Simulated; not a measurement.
The structure below was handed to an optimiser as a first guess. C2H8GaN (intended: SMILES CN[CH2][GaH2]), torsions set: C1-N2-C3-Ga4 = 120 deg, H5-C1-N2-C3 = 60 deg, N2-C3-Ga4-H11 = 60 deg.

```xyz
12

C      0.3057     1.5249     0.8452
N      0.3776     0.0770     0.7744
C     -0.5496    -0.4846    -0.1663
Ga     0.2695    -1.5012    -1.5947
H     -0.7442     1.7634     1.1611
H      0.5856     2.0162    -0.1047
H      0.9874     1.9462     1.6104
H      0.1353    -0.3122     1.7247
H     -1.2284    -1.1414     0.4339
H     -1.2141     0.3464    -0.5194
H      1.1700    -2.8085    -1.1351
H     -0.0948    -1.4261    -3.0295
```
Charge 0, spin multiplicity 1.

Method: B3LYP (VWN5)/def2-TZVP, restricted.

After 23 energy evaluations the energy has fallen by 17.0 kcal/mol and it rearranges. Against the intended bonding: Newly counted as bonds: N2–Ga4 (2.85 → 2.18 Å). The end point (C1): minimum.

Final geometry:
```xyz
12

C      0.3363     1.3920     0.5989
N      0.2280    -0.0618     0.5127
C     -1.0563    -0.6168    -0.0505
Ga     0.3558    -1.3431    -1.2466
H     -0.4208     1.8247     1.2647
H      0.2049     1.8211    -0.3948
H      1.3292     1.6678     0.9573
H      0.4598    -0.4989     1.3946
H     -1.5879    -1.2322     0.6707
H     -1.6947     0.1863    -0.4086
H      1.0569    -2.6842    -0.8343
H      0.7888    -0.4548    -2.4642
```

The intended structure (SMILES CN[CH2][GaH2]) lies 3.45 kcal/mol higher at this level. Bonds are judged by distance (1.2 times the sum of covalent radii, 1.32 for bridging hydrogen, 1.5 where pieces are held stiffly; atoms across a flat four-ring of two O, N, S or halogen bridges, and doubly bridged s-block atoms, are not joined).
